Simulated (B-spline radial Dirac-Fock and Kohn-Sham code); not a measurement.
**Form factor and incoherent scattering function of Cl³⁺**

System: the Cl³⁺ ion, configuration [Ne] 3s2 3p2, inside a Watson sphere of charge -3 and radius 2.4 Å (a model of the Madelung potential; inside it an electron's potential energy is raised by 18.0 eV).

These are calculated numbers from a B-spline atomic structure program; the model is configuration-average Dirac-Fock orbitals. f₀ is the Fourier transform of the spherical electron density, S the Waller-Hartree incoherent function, and s = sin θ/λ. The electron scattering factor follows from the Mott-Bethe formula f_e = 0.023934 Å⁻¹·(Z − f₀)/s².

```
s (Å⁻¹)      f₀       S  f_e (Å)
      0  14.000   0.000        –
   0.05  13.790   0.286   30.728
    0.1  13.207   1.043    9.079
   0.15  12.367   2.036    4.929
    0.2  11.414   3.036    3.342
   0.25  10.474   3.909    2.499
    0.3   9.626   4.625    1.961
   0.35   8.903   5.213    1.582
    0.4   8.300   5.716    1.301
   0.45   7.794   6.171    1.088
    0.5   7.356   6.601    0.923
    0.6   6.593   7.416    0.692
    0.7   5.891   8.179    0.543
    0.8   5.216   8.878    0.441
    0.9   4.580   9.503    0.367
      1   4.000  10.050    0.311
    1.1   3.490  10.519    0.267
    1.2   3.054  10.916    0.232
    1.4   2.394  11.523    0.178
    1.6   1.960  11.946    0.141
    1.8   1.681  12.252    0.113
      2   1.500  12.487    0.093
    2.5   1.241  12.920    0.060
      3   1.070  13.236    0.042
    3.5   0.917  13.471    0.031
      4   0.775  13.641    0.024
      5   0.537  13.838    0.016
      6   0.368  13.927    0.011
```

f₀ starts at the number of electrons, 14, and has fallen to half at s ≈ 0.55 Å⁻¹. The sum of ⟨r²⟩ over the electrons is 11.60 bohr². For an ion f_e diverges as s goes to zero, because of the net charge.
